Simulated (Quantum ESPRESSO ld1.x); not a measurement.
ld1.x (Quantum ESPRESSO 7.5) input

```
 &input
    zed=98.0,
    iswitch=1,
    rel=2,
    dft='SLA-VWN',
    config='[Ne] 3s2 3p4',
    rel_dist='energy',
    verbosity='high',
    lsmall=.true.,
    prefix='ld1',
    max_out_wfc=37,
    file_charge='ld1.rho',
 /
```

It prints (banner and zero overlaps left out):

```
     Program LD1 v.7.5 starts

     --------------------------- All-electron run ----------------------------

     dirac relativistic calculation

     atomic number is 98.00
     dft =SLA-VWN   lsd =0 sic =0 latt =0  beta=0.20 tr2=1.0E-14
     Exchange-correlation= SLA-VWN
                           (   1   2   0   0   0   0   0)
     mesh =2149 r(mesh) =  99.38811 a.u. xmin = -8.00 dx = 0.00800
     1 Ry =  13.60569312 eV, c = 137.03599908

     n l j   nl                  e(Ry)          e(Ha)          e(eV)
     Spin orbit split results
     1 0 0.5 1S 1( 2.00)  -10528.223402820   -5264.111701410-143243.7767491
     2 0 0.5 2S 1( 2.00)   -2463.336816383   -1231.668408192 -33515.4047823
     2 1 0.5 2P 1( 2.00)   -2405.037752684   -1202.518876342 -32722.2056122
     2 1 1.5 2P 1( 4.00)   -2010.673641471   -1005.336820736 -27356.6085364
     3 0 0.5 3S 1( 2.00)    -979.165507429    -489.582753714 -13322.2254107
     3 1 0.5 3P 1( 2.00)    -957.810570949    -478.905285475 -13031.6766983
     3 1 1.5 3P 1( 2.00)    -850.788033708    -425.394016854 -11575.5608993
     Averaged results
     1 0     1S 1( 2.00)  -10528.223402820   -5264.111701410-143243.7767491
     2 0     2S 1( 2.00)   -2463.336816383   -1231.668408192 -33515.4047823
     2 1     2P 1( 6.00)   -2142.128345209   -1071.064172604 -29145.1408950
     3 0     3S 1( 2.00)    -979.165507429    -489.582753714 -13322.2254107
     3 1     3P 1( 4.00)    -886.462212788    -443.231106394 -12060.9328323

     final scf error:  5.5E-15 reached in  12 iterations

     Etot =  -48080.444375 Ry,  -24040.222187 Ha, -654167.771381 eV

     Ekin =   65543.371387 Ry,   32771.685693 Ha,  891762.997332 eV
     Encl = -116977.069742 Ry,  -58488.534871 Ha,-1591554.113336 eV
     Eh   =    3825.057242 Ry,    1912.528621 Ha,   52042.555010 eV
     Exc  =    -471.803261 Ry,    -235.901631 Ha,   -6419.210387 eV
```

Run on one thread of a shared host, so times are rough (Intel(R) Xeon(R) Processor @ 2.60GHz): 0.52 s of CPU time, 0.57 s wall, 12 iterations on 2149 mesh points.
